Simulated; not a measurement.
Reactions of GaH7OSi2, SMILES `[SiH3][O][GaH][SiH3]`.

Isolated molecules relaxed with PBE0-D4/def2-TZVP; ΔE leaves out vibrations. CBS: MP2 limit from def2 TZ/QZ plus the TZ coupled-cluster correction, frozen cores. This one scheme is used for every species. Functionals use def2-TZVPP. Elements past krypton have def2 core potentials. For Ga, Sb outer-core shells are correlated without core-valence functions, which leaves a few kJ/mol of doubt a bond. Scalar relativity is left out up to krypton. One conformer a species, not always the lowest.

| reaction | MP2/CBS(def2) (kJ/mol) | B2PLYP (kJ/mol) |
| --- | --- | --- |
| `[SiH3][O][GaH][SiH3]` → `[SiH3][O][GaH2]` + `[SiH2]` | 273 | 250 |
| `[SiH3][O][GaH][SiH3]` + `[OH][SbH2]` → `[SiH3][GaH][O][SbH2]` + `O[SiH3]` | 1 | 6 |
| `[SiH3][O][GaH][SiH3]` + `CC=O` → `C[C](=O)[GaH][SiH3]` + `O[SiH3]` | 104 | 106 |
| `[SiH3][O][GaH][SiH3]` + H₂ → `[SiH3][GaH2]` + `O[SiH3]` | 82 | 71 |
| `[SiH3][O][GaH][SiH3]` + `OB1N[SiH2]1` → `[SiH3]OB1N[SiH2]1` + `[SiH3][O][GaH2]` | -82 | -80 |
| `[SiH3][O][GaH][SiH3]` + H₂O → `[OH][GaH][O][SiH3]` + SiH₄ | -52 | -56 |
| `[SiH3][O][GaH][SiH3]` → `[SiH3]O[SiH2][GaH2]` | -4 | 2 |
| `[SiH3][O][GaH][SiH3]` + `SC1CO1` → `[SiH3]SC1CO1` + `[SiH3][O][GaH2]` | -46 | -38 |
| `[SiH3][O][GaH][SiH3]` + `OC(O)(F)Cl` → `OC(F)(Cl)O[SiH3]` + `[SiH3][O][GaH2]` | -68 | -65 |
| `[SiH3][O][GaH][SiH3]` + H–F → `[F][GaH][O][SiH3]` + SiH₄ | -75 | -87 |

Give the CCSD(T)/CBS values in the same order. (An estimate is asked.)

The program gave: 258, 3, 101, 75, -75, -46, -4, -36, -61, -70 kJ/mol.

Largest T1 diagnostic: 0.017, for `C[C](=O)[GaH][SiH3]`.

Wall-clock times of runs on species here (2 to 12 atoms): PBE0-D4/def2-TZVPP single point (22 runs), 0.05 to 7.5 s each on 2 to 4 threads; PBE0-D4/def2-TZVP vibrational analysis (20 runs), 0.15 s to 4 min each on 2 to 4 threads, plus one NVIDIA H100 GPU for one of the runs. They ran on various AMD EPYC, Arm Neoverse and Intel Xeon processors (where recorded). Some hosts and some GPUs were shared, so the times are rough. The program was a development build.
